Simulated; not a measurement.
Np70+, configuration [Ar] 3d4 5f1 (not the ground configuration).

Method: Dirac Kohn-Sham, PBE, spin-unpolarised, spherical densities, point nucleus; open shells are shared between the two j in proportion to 2j + 1; computed with a radial shooting solver on a logarithmic mesh with Libxc functionals.

Energy parts (Ry):
part                        energy
total                  -46769.8647
kinetic                 59843.1582
electron-nucleus      -111470.2331
Hartree                  5416.1328
exchange-correlation     -558.9225

Orbitals (lengths in bohr, moments of r in powers of bohr; <r^-3> diverges for s and p1/2; r(max) is where P^2 peaks; r(90%) holds 90 % of the orbital's charge):
| orbital | occ. | eigenvalue (Ry) | <r^-3> | r(90%) | <1/r> | r(max) |
|---|---|---|---|---|---|---|
| 1s1/2 | 2 | -9149.392 | - | 0.0249 | 125.6 | 0.007950 |
| 2s1/2 | 2 | -2035.978 | - | 0.0874 | 31.97 | 0.04759 |
| 2p1/2 | 2 | -1980.860 | - | 0.0757 | 31.80 | 0.03387 |
| 2p3/2 | 4 | -1680.390 | 37260 | 0.0891 | 23.22 | 0.04286 |
| 3s1/2 | 2 | -771.6226 | - | 0.204 | 12.18 | 0.1314 |
| 3p1/2 | 2 | -749.4100 | - | 0.195 | 12.06 | 0.1212 |
| 3p3/2 | 4 | -672.3688 | 10430 | 0.217 | 9.743 | 0.1376 |
| 3d3/2 | 1.6 | -641.9294 | 1889 | 0.191 | 9.606 | 0.1046 |
| 3d5/2 | 2.4 | -625.6264 | 1448 | 0.197 | 9.144 | 0.1089 |
| 5f5/2 | 0.428571 | -206.8582 | 89.43 | 0.607 | 3.012 | 0.4413 |
| 5f7/2 | 0.571429 | -205.6546 | 83.45 | 0.611 | 2.977 | 0.4447 |

The highest occupied level is 5f7/2 at -2798.1 eV. Summed over all electrons, <r^2> = 0.4914 bohr^2, which gives a Langevin (diamagnetic) susceptibility term of -0.389 x 10^-6 cm^3/mol.

Time and hardware: the run behind this took 0.12 s on one thread (processor not recorded).
